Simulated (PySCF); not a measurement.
Compound: C3H12OSi2.
SMILES: `[SiH2](O[SiH3])C(C)C`

A linear-response calculation (PySCF, def2-SVPD basis, gas phase, vertical, core orbitals frozen in the response) gave these numbers; the functional is withheld.

Orbital energies (eV): HOMO-3 -10.91, HOMO-2 -10.56, HOMO-1 -9.83, HOMO -9.22, LUMO 0.92, LUMO+1 1.20, LUMO+2 1.56.

```json
{"state": "S1", "E (eV)": "7.09", "f": "0.0008", "main configurations (H = HOMO, L = LUMO)": "H→L (81%)"}
{"state": "S2", "E (eV)": "7.36", "f": "0.0026", "main configurations (H = HOMO, L = LUMO)": "H-1→L (85%)"}
{"state": "S3", "E (eV)": "7.58", "f": "0.0083", "main configurations (H = HOMO, L = LUMO)": "H→L+1 (70%), H→L+2 (14%)"}
{"state": "S4", "E (eV)": "7.98", "f": "0.0028", "main configurations (H = HOMO, L = LUMO)": "H-2→L (52%), H→L+7 (9%), H→L+2 (9%)"}
{"state": "S5", "E (eV)": "8.30", "f": "0.088", "main configurations (H = HOMO, L = LUMO)": "H-1→L+1 (71%)"}
{"state": "S6", "E (eV)": "8.33", "f": "0.012", "main configurations (H = HOMO, L = LUMO)": "H-3→L (27%), H-1→L+2 (20%), H-1→L+8 (10%)"}
```

Triplets, Tamm–Dancoff:

```tsv
state	E (eV)	λ (nm)	main configurations (H = HOMO, L = LUMO)
T1	6.83	181.6	H→L (71%), H-2→L (8%)
T2	7.01	176.9	H-1→L (78%), H-1→L+1 (8%)
T3	7.33	169.2	H→L+1 (56%), H→L+2 (17%)
T4	7.59	163.5	H-2→L (47%), H→L+7 (11%)
```

Vertical ionisation energy by ΔSCF with the same functional: 9.89 eV. Mean static polarisability: 93.3 au.

Task: Which of these was used?
A. PBE0
B. CAM-B3LYP
C. HF
D. PBE

Result: B. CAM-B3LYP is range-separated, 19% exact exchange at short range and 65% at long range (ω = 0.33 bohr⁻¹). In this run −ε(HOMO) = 9.22 eV differs from the ΔSCF value by -0.67 eV, and S1 differs from the orbital gap of 10.14 eV by -3.05 eV. The ratio −ε(HOMO)/IP is 0.93. Usual ranges for neutral molecules in this basis: 0.85 to 0.93 with CAM-B3LYP, 0.5 to 0.7 with PBE, 0.7 to 0.83 with PBE0; Hartree–Fock can't fall below 1, since the ion's relaxation only lowers the ΔSCF value.

Computed with TDDFT CAM-B3LYP/def2-SVPD, vertical, gas phase, core orbitals frozen in the response in PySCF. One conformer (not necessarily the lowest) at the PBE0-D3(BJ)/def2-SVP geometry, without solvent, vibrations or thermal averaging.

Shape of the structure used: `[CH3:1][CH:2]([CH3:3])[SiH2:4][O:5][SiH3:6]`: C1–C2–Si4–O5 57°.

Cost: the TDDFT CAM-B3LYP/def2-SVPD run behind this (18 atoms in its input) took 4.8 min of wall time on one thread of AMD EPYC, with a peak memory of 1.1 GiB. The host was shared with other jobs, which can slow a run.
